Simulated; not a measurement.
Gas-phase electronic energies from the program, PBE0-D4/def2-TZVP geometries. CBS: MP2 limit from def2 TZ/QZ plus the TZ coupled-cluster correction, frozen cores. This one scheme is used for every species. Functionals use def2-TZVPP. For Ge outer-core shells are correlated without core-valence functions, which leaves a few kJ/mol of doubt a bond. Scalar relativity is left out up to krypton. Each species was taken in one conformer, which may not be the lowest.

Consider the cleavage of the Si–Si bond: `[SiH3][SiH2][S][GeH3]` + `C#CN` → `C#CN[SiH3]` + `[SiH3][S][GeH3]`.

`[SiH3][SiH2][S][GeH3]`:

Cartesian coordinates in Å:
```
Si -1.000 1.849 -0.064
Si -1.304 -0.465 0.119
S 0.154 -1.357 1.407
Ge 1.914 -1.307 0.044
H -2.036 2.442 -0.953
H -1.102 2.471 1.283
H 0.341 2.151 -0.632
H -1.256 -1.103 -1.227
H -2.623 -0.758 0.740
H 3.042 -2.001 0.816
H 1.578 -2.066 -1.249
H 2.293 0.144 -0.284
```

`C#CN`:

```xyz
6

C     1.348   -0.154    0.498
C     0.205   -0.057    0.141
N    -1.092    0.020   -0.202
H     2.361   -0.238    0.810
H    -1.469    0.955   -0.236
H    -1.353   -0.525   -1.010
```

`C#CN[SiH3]`:

```xyz
9

C     1.919    1.375    0.122
C     0.775    1.005    0.149
N    -0.479    0.540    0.164
Si   -0.886   -1.121   -0.165
H     2.926    1.712    0.102
H    -1.197    1.211    0.385
H    -2.363   -1.186   -0.046
H    -0.452   -1.509   -1.529
H    -0.243   -2.028    0.818
```

`[SiH3][S][GeH3]`:

Z-matrix (Å, degrees):
```
Si
S 1 2.131
H 1 1.483 2 106.5
H 1 1.487 2 111.1 3 119.7
H 1 1.487 2 111.1 3 -119.7
Ge 2 2.227 1 98.2 3 -179.6
H 6 1.533 2 105.6 1 179.6
H 6 1.536 2 109.6 1 60.0
H 6 1.536 2 109.7 1 -60.8
```

```json
{"level": "ωB97M-V", "ΔE (kJ/mol)": "-49.8"}
{"level": "MP2/def2-QZVPP", "ΔE (kJ/mol)": "-56.1"}
```

Q: What does CCSD(T)/CBS give? (Best estimate.)

A: the program gave: -47.2 kJ/mol. The listed levels differ from it by -2.6, -8.9 kJ/mol.

Largest T1 diagnostic among the species: 0.012.

From PBE to PBE0 (25 % exact exchange), in def2-TZVPP and without D4, ΔE moves by −5.7 kJ/mol. The D4 term adds +4.5 kJ/mol with B3LYP and +2.8 kJ/mol with PBE0; it sums over pairs of atoms, weighted by their polarisabilities, and B3LYP, whose exchange is more repulsive, gets the larger term. In def2-TZVPP, CCSD(T) changes the Hartree–Fock value by +19.7 kJ/mol (the triples alone add +2.8 kJ/mol) and MP2 changes it by +11.6 kJ/mol.

B3LYP here is the variant with VWN-RPA as its local correlation; programs differ in this.

CCSD(T)/CBS has its own doubt, a few kJ/mol and more with outer-core shells, so smaller differences from it don't rank the levels.

Wall times of runs on species here (6 to 12 atoms): PBE0-D4/def2-TZVPP single point (4 runs), 0.6 to 5.5 s each on 2 to 4 threads; B97M-V/def2-TZVPP single point (3 runs), 1.4 to 11 s each on 2 threads; PBE0-D4/def2-TZVP relaxation (4 runs), 4.1 to 32 s each on 2 to 4 threads; MP2/def2-QZVPP single point (3 runs), 15 to 35 s each on 2 to 4 threads; PBE0-D4/def2-TZVP vibrational analysis (3 runs), 15 s to 2.2 min each on 2 threads; CCSD(T)/def2-QZVPP single point, 2.9 min on 2 threads. They ran on AMD EPYC 7B13 or Arm Neoverse V2 (where recorded). Some hosts were shared, and the program was a development build.
